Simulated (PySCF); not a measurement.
CH3F3OSi. Atoms are numbered in the order given.

```xyz
9

O     -2.2634     0.3495    -0.0358
C     -1.3389    -0.6993     0.1375
Si     0.4056    -0.0737    -0.0228
F      0.8327     0.2708    -1.5272
F      1.4909    -1.1032     0.5554
F      0.5170     1.2888     0.8248
H     -2.1082     1.0078     0.6510
H     -1.4603    -1.2370     1.0999
H     -1.5335    -1.4475    -0.6480
```
Charge 0, spin multiplicity 1.

Coordinates come from a PBE0-D3(BJ)/def2-SVP optimisation. The values are those of a single conformer.

Computed with B3LYP/def2-TZVP (PySCF).

ESP charges are fitted to the potential on shells at 1.4 to 2.0 van der Waals radii. Atomic charges (e):

```tsv
atom	IAO	Löwdin	ESP fit	meta-Löwdin
O1	-0.54	-0.02	…	-0.52
C2	-0.39	-0.45	…	-0.27
Si3	1.82	-0.06	0.80	1.66
F4	-0.52	0.03	-0.25	-0.48
F5	-0.52	0.03	-0.27	-0.49
F6	-0.53	0.02	-0.26	-0.49
H7	0.36	0.18	0.39	0.34
H8	0.14	0.13	…	0.12
H9	0.17	0.14	…	0.14
```

Task: Some entries are withheld; supply them. (Estimate from the structure and the level; the computed values follow.)

Result: 
- O1, ESP fit: -0.52
- C2, ESP fit: -0.12
- H8, ESP fit: 0.08
- H9, ESP fit: 0.14

Computed Mayer and Wiberg (Löwdin basis) orders of the bonds:
```json
[
 {"bond": "O1–C2", "Mayer": "0.99", "Wiberg": "1.61"},
 {"bond": "C2–Si3", "Mayer": "1.03", "Wiberg": "1.11"},
 {"bond": "Si3–F4", "Mayer": "1.13", "Wiberg": "1.73"},
 {"bond": "Si3–F5", "Mayer": "1.12", "Wiberg": "1.72"},
 {"bond": "Si3–F6", "Mayer": "1.09", "Wiberg": "1.70"},
 {"bond": "O1–H7", "Mayer": "0.89", "Wiberg": "1.02"},
 {"bond": "C2–H8", "Mayer": "0.92", "Wiberg": "0.87"},
 {"bond": "C2–H9", "Mayer": "0.93", "Wiberg": "0.87"}
]
```
